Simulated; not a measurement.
Harmonic frequencies (cm⁻¹) at PBE0-D4/def2-TZVP from the program: 421, 450, 739, 811, 870, 936, 959, 1185, 1354, 1724, 2764, 3251.

Q: Which molecule is it?
A. `BC#CF`
B. `FB1C=C1`
C. `FC1=CB1`
D. `C#CBF`

A: C.

Wall-clock times of runs on species here: PBE0-D4/def2-TZVP vibrational analysis (4 runs), 20 to 44 s each. They ran on 2 threads of various AMD EPYC and Arm Neoverse processors (where recorded). Some shared hosts; development build.
